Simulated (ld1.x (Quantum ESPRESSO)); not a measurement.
## Building the ultrasoft potential for Lu (LDA (PZ), non-relativistic).

The input file (ld1.x (Quantum ESPRESSO) 7.5):

```
&input
   title='Lu', zed=71., rel=0, dft='PZ', iswitch=3,
   config='[Xe] 4f14 5d1 6s2 6p0',
   nld=4, rlderiv=3.15, eminld=-6.0, emaxld=5.0, deld=0.02
 /
 &inputp
   pseudotype=3, tm=.true., lloc=-1, rcloc=0.55,
   nlcc=.true., new_core_ps=.true., rcore=0.30,
   which_augfun='PSQ', rmatch_augfun_nc=.true.,
   file_pseudopw='Lu.UPF', file_wfcaegen='ae.wfc', file_wfcncgen='nc.wfc', file_beta='beta', file_chi='chi', file_wfcusgen='us.wfc'
 /
8
5S  1  0   2.00   0.00  1.65  1.85  0.0
6S  2  0   2.00   0.00  1.65  1.85  0.0
5P  2  1   6.00   0.00  1.90  2.20  0.0
6P  3  1   0.00   0.00  1.90  2.20  0.0
5D  3  2   1.00   0.00  2.40  2.90  0.0
5D  3  2   0.00   0.50  2.40  2.90  0.0
4F  4  3  14.00   0.00  0.50  0.60  0.0
4F  4  3   0.00  -0.85  0.50  0.60  0.0
 &test
   configts(1)='4f14 5s2 5p6 5d1 6s2 6p0'
 /
```

Command:

```bash
ld1.x < Lu.in > Lu.out
```

Output (shortened: banner, matrices, multipoles, cross overlaps and the repeated all-electron block are left out):

```
[... start of the log left out ...]
     s(5P/5P) =  1.000000  <r> =   1.4476  <r2> =    2.3886  r(max) =   1.2365
     s(4D/4D) =  1.000000  <r> =   0.5502  <r2> =    0.3513  r(max) =   0.4842
     s(4F/4F) =  1.000000  <r> =   0.6930  <r2> =    0.6272  r(max) =   0.4606
     s(5D/5D) =  1.000000  <r> =   2.6369  <r2> =    8.7184  r(max) =   1.7768
     s(6S/6S) =  1.000000  <r> =   3.9251  <r2> =   17.5451  r(max) =   3.3195
     s(6P/6P) =  1.000000  <r> =   5.3132  <r2> =   32.5694  r(max) =   4.3702

     ------------------------ End of All-electron run ------------------------

     --------------------- Generating US pseudopotential ---------------------

      Generating local potential from pseudized AE potential:
      Matching radius rcloc =   0.5500

      Local pseudo, rcloc= 0.556 Estimated cut-off energy=    79.64 Ry

      Computing core charge for nlcc:

       r > 0.30 : true rho core
      Core charge pseudized with two Bessel functions
      Integrated core pseudo-charge :  37.42
      Wfc-us  5S rcutus= 1.845  Estimated cut-off energy=    15.68 Ry
      Wfc-us  6S rcutus= 1.845  Estimated cut-off energy=    30.32 Ry
      Wfc-us  5P rcutus= 2.197  Estimated cut-off energy=    17.51 Ry
      Wfc-us  6P rcutus= 2.197  Estimated cut-off energy=    31.99 Ry
      Wfc-us  5D rcutus= 2.893  Estimated cut-off energy=    13.73 Ry
      Wfc-us  5D rcutus= 2.893  Estimated cut-off energy=    21.10 Ry
      Wfc-us  4F rcutus= 0.599  Estimated cut-off energy=   430.98 Ry
      Wfc-us  4F rcutus= 0.599  Estimated cut-off energy=   431.84 Ry

 %%%%%%%%%%%%%%%%%%%%%%%%%%%%%%%%%%%%%%%%%%%%%%%%%%%%%%%%%%%%%%%%%%%%%%%%%%%%%%
     Error in routine find_q (1):
     too many iterations
 %%%%%%%%%%%%%%%%%%%%%%%%%%%%%%%%%%%%%%%%%%%%%%%%%%%%%%%%%%%%%%%%%%%%%%%%%%%%%%

     stopping ...
```

The run stopped because no Bessel wave vectors were found that match the logarithmic derivative at the chosen radius.

The run took about 0.14 s on one core of a shared server CPU.
